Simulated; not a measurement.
Consider the cleavage of the Ge–Si bond: `Cl[SiH2][GeH]1[CH2][O]1` + `C=N` → `C=[N][GeH]1[CH2][O]1` + `[SiH3]Cl`.

Program: an electronic-structure code. Geometries: PBE0-D4/def2-TZVP. ΔE: electronic, gas phase. CCSD(T)/CBS adds triple-zeta CCSD(T) − MP2 to the extrapolated MP2 energy (def2 sets, frozen cores). This one scheme is used for every species. DFT in def2-TZVPP. For Ge outer-core shells are correlated without core-valence functions, which leaves a few kJ/mol of doubt a bond. Scalar relativity is left out up to krypton. One conformer a species, not always the lowest.

| level | ΔE (kJ/mol) |
| --- | --- |
| ωB97M-V | 12.8 |
| CCSD(T)/def2-TZVPP | 11.3 |

What does CCSD(T)/CBS give? (Estimate.)

Computed: +15.2 kJ/mol. The listed levels differ from it by -2.4, -3.9 kJ/mol.

Largest T1 diagnostic among the species: 0.015.

In def2-TZVPP, CCSD(T) changes the Hartree–Fock value by +15.7 kJ/mol (the triples alone add +1.2 kJ/mol) and MP2 changes it by +11.9 kJ/mol. From PBE to PBE0 (25 % exact exchange), in def2-TZVPP and without D4, ΔE moves by −3.0 kJ/mol.

CCSD(T)/CBS has its own doubt, a few kJ/mol and more with outer-core shells, so smaller differences from it don't rank the levels.

Wall times of runs on species here (5 to 10 atoms): PBE0-D4/def2-TZVPP single point (4 runs), 0.8 to 3.7 s each; CCSD(T)/def2-TZVPP single point (4 runs), 2.5 s to 3.8 min each. They ran on 2 to 4 threads of Arm Neoverse V2 or Intel Xeon Platinum 8488C (where recorded). Some hosts were shared with other jobs. The program was a development build.
